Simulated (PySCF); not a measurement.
# GdCl3(py) at several levels of theory

Computed with PySCF 2.14.0 (density fitting, no spin-orbit coupling) at the geometry relaxed with TPSS:

```xyz
15
GdCl3(py) (singlet in the valence; each metal's 4f electrons, 7 of them, lie in its core potential, out of spins and levels)
Gd    0.4007   -0.4036    0.4036
Cl    1.5738    1.4593    1.6626
Cl   -1.4537   -1.6178    1.6178
Cl    1.5738   -1.6626   -1.4593
N    -0.9886    1.0448   -1.0448
C    -1.3965    2.2601   -0.6096
C    -1.3965    0.6096   -2.2601
C    -2.2333    3.0797   -1.3713
C    -2.2333    1.3713   -3.0797
C    -2.6594    2.6277   -2.6277
H    -1.0251    2.5734    0.3732
H    -1.0251   -0.3732   -2.5734
H    -2.5379    4.0551   -0.9817
H    -2.5379    0.9817   -4.0551
H    -3.3144    3.2482   -3.2482
```

```csv
level,basis,state,HOMO (eV),gap (eV),charge on Gd1 (e),population of f-type functions on Gd1 (polarisation alone where 4f lies in the core),dipole about the centre of mass (D),largest force component (eV/Å)
TPSS,"Gd lcecp-1-SVP with ECP53, Cl def2-SVP, N def2-SVP, C def2-SVP, H def2-SVP",singlet,-6.93,3.58,0.86,0.04,8.41,0.01
BP86,the same,singlet,-6.87,3.30,0.71,0.05,8.32,0.21
B3LYP,the same,singlet,-7.81,5.05,0.81,0.05,8.43,0.23
HF,the same,singlet,-10.99,11.95,1.31,0.05,8.76,0.83
```

In the lcecp rows the 4f levels are missing from HOMO and gap, and the state counts the valence alone.

Charges are Mulliken's, which hang on the basis. The relaxation used the grid (50, 194), these runs (75, 302) or, all-electron (x2c bases, spin-free X2C Hamiltonian), (99, 590).

Problem. What does PBE with Gd lcecp-1-SVP with ECP53, Cl def2-SVP, N def2-SVP, C def2-SVP, H def2-SVP give here?

Solution. state singlet, HOMO (eV) -6.77, gap (eV) 3.29, charge on Gd1 (e) 0.70, population of f-type functions on Gd1 (polarisation alone where 4f lies in the core) 0.05, dipole about the centre of mass (D) 8.31, largest force component (eV/Å) 0.20. Time: 14 s on 4 threads of Arm Neoverse V2, with other jobs on the host, from an already converged density.

In the first row's basis the gap widens with exact exchange: 3.3 to 3.6 eV for PBE, BP86, TPSS (none); 5.1 eV for B3LYP (a fixed share); 11.9 eV for Hartree–Fock (rising or full at long range).

No frequency check is given that shows the relaxed geometry to be a minimum. An lcecp potential fixes the number of 4f electrons, so in runs with it no electron can move into or out of that shell.
